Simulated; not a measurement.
A first, cheap relaxation of C₂H₆O₂Si₂ (`O=CC1([SiH3])O[SiH2]1`).

```yaml
crystal:
  periodic: [false, false, false]
  atoms:
    - {symbol: O, position_ang: [-1.875400, -0.885400, 1.227300]}
    - {symbol: C, position_ang: [-1.667900, -0.110300, 0.267300]}
    - {symbol: C, position_ang: [-0.318900, 0.170900, -0.139400]}
    - {symbol: Si, position_ang: [0.736500, -1.197100, -0.891100]}
    - {symbol: O, position_ang: [-0.016500, 1.505400, -0.545200]}
    - {symbol: Si, position_ang: [0.664900, 1.286500, 0.966000]}
    - {symbol: H, position_ang: [-2.433000, 0.371500, -0.327100]}
    - {symbol: H, position_ang: [-0.080000, -1.824100, -1.987000]}
    - {symbol: H, position_ang: [1.005500, -2.233400, 0.155000]}
    - {symbol: H, position_ang: [1.947100, -0.738300, -1.449900]}
    - {symbol: H, position_ang: [-0.038800, 2.183100, 1.930000]}
    - {symbol: H, position_ang: [2.153500, 1.415900, 0.828000]}
basis:
  gaussian: {orbitals: def2-SVP}
hamiltonian: {xc: pbe, dispersion: d4}
relax: {f_tol: 0.03, max_steps: 200}
```

```sh
$ dft run in.yaml --threads 4 --pin off --events-out ev --progress --plain --max-ram 10444MiB
```

It prints (some lines left out):

```
Functional definition: PBE
mean field -21994.11948945 eV, -808.2689830875 hartree, gradient 6.5e-5 eV, S^2 0.000000; 0 other end points of the search recorded, 0 dependent functions left out
relax step   1: F+E_penalty+E_count = -21994.44385007 eV  Δ(F+E_penalty+E_count) = +0.000e0 eV  max|allowed force component| = 2.990e0 eV/Å  Δτ_max = 0.0000 Å  (31 SCF iters, accepted)
mean field -21994.65169617 eV, -808.2885413237 hartree, gradient 1.8e-5 eV, S^2 0.000000; 0 other end points of the search recorded, 0 dependent functions left out
relax step   2: F+E_penalty+E_count = -21994.97106282 eV  Δ(F+E_penalty+E_count) = -5.272e-1 eV  max|allowed force component| = 1.536e0 eV/Å  Δτ_max = 0.1489 Å  (38 SCF iters, accepted)
mean field -21994.75892527 eV, -808.2924819206 hartree, gradient 1.8e-5 eV, S^2 0.000000; 0 other end points of the search recorded, 0 dependent functions left out
relax step   3: F+E_penalty+E_count = -21995.07612328 eV  Δ(F+E_penalty+E_count) = -1.051e-1 eV  max|allowed force component| = 8.631e-1 eV/Å  Δτ_max = 0.1950 Å  (39 SCF iters, accepted)
mean field -21994.74716659 eV, -808.2920497971 hartree, gradient 1.9e-5 eV, S^2 0.000000; 0 other end points of the search recorded, 0 dependent functions left out
relax step   4: F+E_penalty+E_count = -21995.06340941 eV  Δ(F+E_penalty+E_count) = +1.271e-2 eV  max|allowed force component| = 1.608e0 eV/Å  Δτ_max = 0.1946 Å  (38 SCF iters, rejected (line search))
mean field -21994.81427337 eV, -808.2945159258 hartree, gradient 1.9e-5 eV, S^2 0.000000; 0 other end points of the search recorded, 0 dependent functions left out
relax step   5: F+E_penalty+E_count = -21995.13147947 eV  Δ(F+E_penalty+E_count) = -5.536e-2 eV  max|allowed force component| = 4.844e-1 eV/Å  Δτ_max = 0.0949 Å  (31 SCF iters, accepted)
mean field -21994.83952951 eV, -808.2954440719 hartree, gradient 9.2e-6 eV, S^2 0.000000; 0 other end points of the search recorded, 0 dependent functions left out
relax step   6: F+E_penalty+E_count = -21995.15694081 eV  Δ(F+E_penalty+E_count) = -2.546e-2 eV  max|allowed force component| = 3.744e-1 eV/Å  Δτ_max = 0.1000 Å  (32 SCF iters, accepted)
mean field -21994.87229133 eV, -808.2966480465 hartree, gradient 1.2e-5 eV, S^2 0.000000; 0 other end points of the search recorded, 0 dependent functions left out
relax step   7: F+E_penalty+E_count = -21995.19018295 eV  Δ(F+E_penalty+E_count) = -3.324e-2 eV  max|allowed force component| = 2.056e-1 eV/Å  Δτ_max = 0.1500 Å  (31 SCF iters, accepted)
mean field -21994.89863258 eV, -808.2976160697 hartree, gradient 1.7e-5 eV, S^2 0.000000; 0 other end points of the search recorded, 0 dependent functions left out
relax step   8: F+E_penalty+E_count = -21995.21673426 eV  Δ(F+E_penalty+E_count) = -2.655e-2 eV  max|allowed force component| = 1.337e-1 eV/Å  Δτ_max = 0.2000 Å  (39 SCF iters, accepted)
mean field -21994.89532566 eV, -808.2974945426 hartree, gradient 1.7e-5 eV, S^2 0.000000; 0 other end points of the search recorded, 0 dependent functions left out
relax step   9: F+E_penalty+E_count = -21995.21313178 eV  Δ(F+E_penalty+E_count) = +3.602e-3 eV  max|allowed force component| = 3.991e-1 eV/Å  Δτ_max = 0.0246 Å  (32 SCF iters, rejected (line search))
mean field -21994.89882444 eV, -808.2976231204 hartree, gradient 1.7e-5 eV, S^2 0.000000; 0 other end points of the search recorded, 0 dependent functions left out
relax step  10: F+E_penalty+E_count = -21995.21708239 eV  Δ(F+E_penalty+E_count) = -3.481e-4 eV  max|allowed force component| = 3.636e-1 eV/Å  Δτ_max = 0.0119 Å  (34 SCF iters, accepted)
mean field -21994.90181829 eV, -808.2977331423 hartree, gradient 6.5e-6 eV, S^2 0.000000; 0 other end points of the search recorded, 0 dependent functions left out
relax step  11: F+E_penalty+E_count = -21995.21997826 eV  Δ(F+E_penalty+E_count) = -2.896e-3 eV  max|allowed force component| = 4.907e-2 eV/Å  Δτ_max = 0.0721 Å  (32 SCF iters, accepted)
mean field -21994.90218049 eV, -808.2977464528 hartree, gradient 1.7e-5 eV, S^2 0.000000; 0 other end points of the search recorded, 0 dependent functions left out
relax step  12: F+E_penalty+E_count = -21995.22035838 eV  Δ(F+E_penalty+E_count) = -3.801e-4 eV  max|allowed force component| = 1.473e-1 eV/Å  Δτ_max = 0.0268 Å  (33 SCF iters, accepted)
mean field -21994.90289852 eV, -808.2977728401 hartree, gradient 1.7e-5 eV, S^2 0.000000; 0 other end points of the search recorded, 0 dependent functions left out
relax step  13: F+E_penalty+E_count = -21995.22111378 eV  Δ(F+E_penalty+E_count) = -7.554e-4 eV  max|allowed force component| = 1.504e-2 eV/Å  Δτ_max = 0.0074 Å  (34 SCF iters, accepted)
mean field -21994.90289852 eV, -808.2977728401 hartree, gradient 1.8e-5 eV, S^2 0.000000; 1 other end points of the search recorded, 0 dependent functions left out
Total energy: -21995.22115021 eV, -808.3094683737 hartree
Atom 0 at    -2.030068    -1.288473     0.585133 Å, force    -0.002816     0.005307    -0.000720 eV/Å
Atom 1 at    -1.647008    -0.156117     0.336667 Å, force    -0.008303    -0.014638     0.005936 eV/Å
Atom 2 at    -0.261285     0.152561    -0.102977 Å, force     0.015036     0.012421     0.004224 eV/Å
Atom 3 at     0.717695    -1.311133    -0.846865 Å, force    -0.002661    -0.002486     0.002919 eV/Å
Atom 4 at    -0.091388     1.488995    -0.732882 Å, force     0.004936     0.004338    -0.000621 eV/Å
Atom 5 at     0.644707     1.513228     0.802531 Å, force    -0.007245    -0.008775    -0.003857 eV/Å
Atom 6 at    -2.327331     0.746741     0.415376 Å, force     0.002007     0.000061    -0.001503 eV/Å
Atom 7 at    -0.033249    -1.900048    -2.005921 Å, force     0.000107    -0.002596    -0.005195 eV/Å
Atom 8 at     0.976767    -2.358997     0.194774 Å, force    -0.000494     0.001682     0.000147 eV/Å
Atom 9 at     2.031920    -0.755706    -1.322753 Å, force    -0.001416     0.001887     0.000837 eV/Å
Atom 10 at    -0.039365     2.327831     1.849396 Å, force     0.000421     0.000649     0.000350 eV/Å
Atom 11 at     2.135606     1.485819     0.861420 Å, force     0.000427     0.002151    -0.002518 eV/Å
Dipole moment:     0.426300     0.445948     0.287553 e Å
```

Hardware: 4 threads of an Arm Neoverse V1 on a shared host. Wall time 24 s, peak host memory 0.17 GiB.
